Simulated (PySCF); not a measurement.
## AtF⁻ at r²SCANh

Computed with r²SCANh; PySCF, scalar-relativistic core potentials, basis sets At def2-SVPD with ECP60, F def2-SVPD.

```
state                                                                                                             : ²Σ⁺ (doublet), unpaired electrons σ ↑
bond length                                                                                                       : 2.441 Å
harmonic wavenumber                                                                                               : 272 cm⁻¹
force constant                                                                                                    : 0.757 mdyn/Å
rotational constant Be                                                                                            : 0.1625 cm⁻¹
anharmonicity ωexe                                                                                                : 2.28 cm⁻¹
vibration–rotation constant αe                                                                                    : 0.00162 cm⁻¹
well depth De to At + F⁻                                                                                          : 1.93 eV
dissociation energy D0                                                                                            : 1.91 eV
bond order (Mayer)                                                                                                : 0.33
dipole moment (positive dipole points towards F; it is taken about the centre of mass and depends on that origin) : -4.12 D
```

Spin–orbit coupling is left out, which matters for elements this heavy, above all for dissociation energies. For an ion De counts to the pair picked by the measured ionisation energies or electron affinities, which need not be the lowest pair at this level. The state was picked by a PBE0 search and need not be the measured ground state.
